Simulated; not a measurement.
Results of a calculation; reference values are marked as such.
Q: The mean radii <r> (bohr) of the occupied orbitals of an atom or ion are listed with their occupations. Level of theory: scalar-relativistic Kohn-Sham, LDA (Slater exchange, VWN5 correlation), spin-polarised, spherical densities, finite nucleus; Fermi nuclear charge, rms radius of each element as measured or else 0.836 A^(1/3) + 0.57 fm (a radial shooting solver on a logarithmic mesh with Libxc functionals).

orbital  occ.      <r>
1s up       1  0.01241
1s down     1  0.01241
2s up       1  0.05202
2s down     1  0.05202
2p up       3  0.04936
2p down     3  0.04936
3s up       1   0.1344
3s down     1   0.1344
3p up       3   0.1400
3p down     3   0.1400
3d up       5   0.1278
3d down     5   0.1278
4s up       1   0.2884
4s down     1   0.2884
4p up       3   0.3130
4p down     3   0.3129
4d up       5   0.3228
4d down     5   0.3227
4f up       7   0.3120
4f down     7   0.3117
5s up       1   0.5726
5s down     1   0.5719
5p up       3   0.6341
5p down     3   0.6337
5d up       5   0.6971
5d down     2   0.6972

Name the element and its charge. Open shells, if any, are filled with parallel spins first.

A: Z = 98, californium, charge +23: Cf23+ in [Xe] 4f14 5d7. The 1s radius gives Z: for a bare nucleus <r> = (2 gamma + 1)/(2Z) with gamma = sqrt(1 - (Z/c)^2), 0.01223 bohr for Z = 98, and screening makes it slightly larger (0.01241 here). The occupations add up to 75, and the charge is Z minus that.

Timing: the run behind this took 0.28 s of wall time on one thread (processor not recorded).
